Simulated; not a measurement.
The nuclear charge of the francium ion Fr2+ is varied continuously with 85 electrons held in [Hg] 6p5. All-electron calculation, Dirac Kohn-Sham, PBEsol, spin-unpolarised, spherical densities, finite nucleus; open shells fill j = l - 1/2 first; Fermi nuclear charge, rms radius 5.6951 fm. Program: a radial shooting solver on a logarithmic mesh with Libxc functionals. By the Hellmann-Feynman theorem dE/dZ = E(electron-nucleus)/Z, the electronic potential at the nucleus (averaged over a nucleus of fixed radius).

| Z | E (hartree) | E(electron-nucleus)/Z (hartree) | HOMO | e(HOMO) (eV) | <r> HOMO (bohr) |
|---|---|---|---|---|---|
| 86 | -23605.4996 | -698.987 | 6p3/2 | -14.779 | 2.437 |
| 86.2 | -23745.5674 | -701.692 | 6p3/2 | -16.776 | 2.388 |
| 86.4 | -23886.1769 | -704.404 | 6p3/2 | -18.832 | 2.342 |
| 86.6 | -24027.3293 | -707.122 | 6p3/2 | -20.947 | 2.299 |
| 86.8 | -24169.0259 | -709.846 | 6p3/2 | -23.117 | 2.258 |
| 87 | -24311.2680 | -712.576 | 6p3/2 | -25.342 | 2.220 |
| 87.2 | -24454.0568 | -715.314 | 6p3/2 | -27.619 | 2.184 |
| 87.4 | -24597.3938 | -718.057 | 6p3/2 | -29.949 | 2.150 |
| 87.6 | -24741.2803 | -720.808 | 6p3/2 | -32.330 | 2.117 |
| 87.8 | -24885.7176 | -723.566 | 6p3/2 | -34.760 | 2.086 |
| 88 | -25030.7072 | -726.331 | 6p3/2 | -37.239 | 2.056 |

The central difference of E at Z = 87 is -712.577 hartree, to compare with the third column; the second derivative is -13.7 hartree.

Timing: 11 timed runs behind this took 0.15 to 0.16 s of wall time each (median 0.16 s), on one thread (processor not recorded).
